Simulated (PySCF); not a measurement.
Electric field gradients of Zr(C5H4NH2)Cl3 (N[c-]12->[Zr+]345([Cl])([Cl])([Cl])<-[cH]([cH]->3[cH]->41)[cH]->52, C$_{5}$H$_{6}$Cl$_{3}$NZr)

Bonds: Zr1-C2, Zr1-C4, Zr1-C5, Zr1-C6, Zr1-C7, Zr1-Cl14, Zr1-Cl15, Zr1-Cl16, C2-N3, C2-C4, C2-C7, C4-C5, C5-C6, C6-C7. N3 carries H8, H9; C4 carries H10; C5 carries H11; C6 carries H12; C7 carries H13.

Level of theory for the field gradients with picture change: PBE0/pcSseg-1 (x2c-TZVPall-2c with s functions decontracted on Zr), 2c X2C, spin–orbit coupling included (SNSO), gas phase, Gaussian nuclear model, structure from PBE0-D3(BJ)/def2-SVP (PySCF 2.14 with density-fitted X2C routines).

Quadrupole moments (barn): 91Zr -0.176, 35Cl -0.08165, 14N 0.02044. Density functionals give field gradients at transition metals only roughly, most of all for d10 centres.

Question: Give Vzz, the asymmetry η and eQq/h.

Answer: 
| nucleus | atoms | Vzz (au) | η | eQq/h (MHz) |
| --- | --- | --- | --- | --- |
| 91Zr | Zr1 | 0.332 | 0.82 | -13.72 |
| 35Cl | Cl14/Cl15/Cl16 | 0.682 | 0.57 | -13.09 |
| 14N | N3 | -1.076 | 0.17 | -5.17 |

Question: Where would the pure NQR of 35Cl at Cl14/Cl15/Cl16 lie?

Answer: I = 3/2: ν = ½|eQq/h|(1 + η²/3)^½ = 7 MHz, an estimate for the free molecule; solids mostly lie some per cent lower.

Question: What do the heavy atoms' gradients become without picture change?

Answer: 
```tsv
atoms	with picture change	without
Zr1	0.332	0.353
```

Vzz in au. Without picture change the untransformed operator acts on decoupled orbitals, whose amplitude near the nucleus is too large.

Timing: the PySCF run behind this (16 atoms in its input) took 8.8 min (wall time) on one thread of Intel Xeon Platinum 8488C, with a peak memory of 2.3 GiB. The host was shared with other jobs.
